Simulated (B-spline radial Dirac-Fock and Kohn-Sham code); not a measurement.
**At⁵⁴⁺: eigenvalues, ΔSCF and the reference**

System: astatine as At⁵⁴⁺, configuration [Ar] 3d10 4s2 4p1.

The density-functional columns are spherical, spin-unpolarised Dirac-Kohn-Sham results without Breit or QED terms: −ε is minus the orbital energy of the initial state and ΔSCF the difference of two total energies. The reference in the last column comes from relaxed Dirac-Fock hole states (ΔSCF) with Breit and QED corrections and a finite nucleus. All numbers are from a radial B-spline solver, in eV; a selection of levels is shown. For the 1s level of heavy atoms much of the gap between ΔSCF and the reference is the Breit and QED part, -558.8 eV here; for other levels the error of the functional can be larger.

| level | LDA −ε | LDA ΔSCF | Dirac-Fock |
| --- | --- | --- | --- |
| K | 98682.7 | 99402.2 | 98851.8 |
| L1 | 20350.2 | 20516.5 | 20560.8 |
| L2 | 19715.1 | 19921.0 | 19861.6 |
| L3 | 17106.9 | 17280.7 | 17280.2 |
| M1 | 7102.5 | 7172.2 | 7226.7 |
| M2 | 6821.0 | 6894.8 | 6919.1 |
| M3 | 6207.2 | 6274.7 | 6304.5 |
| M4 | 5758.4 | 5836.0 | 5830.7 |
| M5 | 5627.0 | 5702.4 | 5701.9 |
| N1 | 3487.1 | 3522.6 | 3507.5 |
| N2,3 | 3222.7 | 3257.2 | 3249.9 |

Values without a named source are computed, but for edge energies of neutral atoms, which are taken from tables.
